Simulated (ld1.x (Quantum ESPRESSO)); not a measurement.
## LDA (PZ) PAW dataset for Zn (Z = 30), scalar-relativistic all-electron reference.

ld1.x (Quantum ESPRESSO) 7.5 input, shortened:

```
&input
   title='Zn', zed=30., rel=1, dft='PZ', iswitch=3,
   config='[Ar] 3d10 4s1 4p0'
 /
 &inputp
   pseudotype=3, lpaw=.true., tm=.true., lloc=-1, rcloc=0.90,
   nlcc=.true., rcore=1.20,
   which_augfun='PSQ', rmatch_augfun=0.70
 /
6
3S  1  0   2.00   0.00  0.90  1.20  0.0
4S  2  0   1.00   0.00  0.90  1.20  0.0
3P  2  1   6.00   0.00  1.10  1.40  0.0
4P  3  1   0.00   0.00  1.10  1.40  0.0
3D  3  2  10.00   0.00  0.90  1.20  0.0
3D  3  2   0.00  -0.50  0.90  1.20  0.0
 &test
   configts(1)='3s2 3p6 3d10 4s1 4p0'
 /
```

All-electron outer shells of the reference configuration (LDA (PZ), scalar-relativistic, ld1.x):

```
shell  level (eV)  outermost node (bohr)  outermost maximum (bohr)
   2p    -1013.07                      –                      0.15
   3s     -138.38                   0.28                      0.59
   3p      -93.02                   0.25                      0.59
   3d      -20.12                      –                      0.56
   4s      -14.35                   0.85                      1.99
   4p       -8.00                   0.92                      2.52
```

Problem. Does this generation succeed?

Solution. No. ld1.x (Quantum ESPRESSO) 7.5 stopped with "new_paw_hamiltonian: negative rho": the spherical valence density built from the smooth waves and the augmentation charge turned negative at some radius.

Cost: the calculation behind this lasted 0.12 s of wall time on one thread (processor not recorded).
